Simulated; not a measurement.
All-electron atom: Ge13+ in [He] 2s2 2p5 3s2 3p6 3d2 (not the ground configuration).

All-electron calculation, non-relativistic Kohn-Sham, PBE, spin-polarised, spherical densities, point nucleus; open shells are filled with parallel spins first. Program: a radial shooting solver on a logarithmic mesh with Libxc functionals.

Energy parts (eV):
| part | energy |
|---|---|
| total | -53186.473 |
| kinetic | 53164.499 |
| electron-nucleus | -119082.588 |
| Hartree | 14451.604 |
| exchange-correlation | -1719.987 |

Orbitals (lengths in bohr, moments of r in powers of bohr):
\begin{tabular}{lrrrrr}
orbital & occ. & eigenvalue (eV) & <1/r> & <r^4> & <r^2> \\ \hline
1s up & 1 & -11310.92 & 31.51 & 0.00002390 & 0.003066 \\
1s down & 1 & -11306.01 & 31.52 & 0.00002386 & 0.003064 \\
2s up & 1 & -1805.601 & 7.024 & 0.004661 & 0.05226 \\
2s down & 1 & -1794.046 & 7.020 & 0.004674 & 0.05231 \\
2p up & 3 & -1668.547 & 6.986 & 0.003221 & 0.04039 \\
2p down & 2 & -1656.353 & 6.984 & 0.003233 & 0.04045 \\
3s up & 1 & -527.6489 & 2.561 & 0.1917 & 0.3578 \\
3s down & 1 & -522.4511 & 2.546 & 0.1953 & 0.3610 \\
3p up & 3 & -479.6159 & 2.494 & 0.1917 & 0.3505 \\
3p down & 3 & -474.0909 & 2.477 & 0.1964 & 0.3546 \\
3d up & 2 & -399.6758 & 2.372 & 0.1618 & 0.3028 \\
3d down & 0 & -393.0360 & 2.350 & 0.1690 & 0.3092 \\
\end{tabular}

The highest occupied level is 3d up at -399.68 eV. The density falls to 0.001 e/bohr^3 at r = 1.53 bohr. Summed over all electrons, <r^2> = 3.753 bohr^2, which gives a Langevin (diamagnetic) susceptibility term of -2.97 x 10^-6 cm^3/mol. The electron density at the nucleus is 2.264e+04 e/bohr^3.

Cost: the calculation behind this took 0.14 s (wall time) on one thread (processor not recorded).
